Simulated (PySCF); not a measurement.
Al(Cl)3(HOMe) (CH4AlCl3O), SMILES OC.[Cl][Al]([Cl])[Cl] (of its parts, which are bonded in the computed structure), neutral, multiplicity 1. Atoms are numbered in the order given.

```xyz
10

Al     0.0690    -0.1242     0.2948
Cl    -0.0582     1.9198     0.8581
Cl     1.9602    -1.0589     0.5467
Cl    -1.6946    -1.2582     0.5681
C     -0.6932     0.8521    -2.4261
O      0.1756     0.0182    -1.6289
H     -0.4738     1.9128    -2.2418
H     -1.7150     0.6181    -2.1039
H     -0.5693     0.5911    -3.4851
H      1.0904    -0.0113    -1.9529
```

Coordinates come from a B3LYP-D3(BJ)/def2-SVP optimisation. The structure was generated by enumeration; whether it is a known compound was not checked.

The numbers are results of M06-2X/def2-TZVP (PySCF), not measurements.

The total energy is -1739.00766 hartree. The highest occupied level comes out as -9.91 eV. The lowest empty level is 0.17 eV and the orbital gap is 10.08 eV. The dipole moment comes out as 6.08 D and the quadrupole, principal values (traceless, Buckingham form, about the centre of nuclear charge) is -11.49, -6.24, 17.74 D·Å. The mean static polarisability is 73.7 bohr³ (10.91 Å³) and the polarisability, principal values is 68.6, 74.8, 77.5 bohr³.
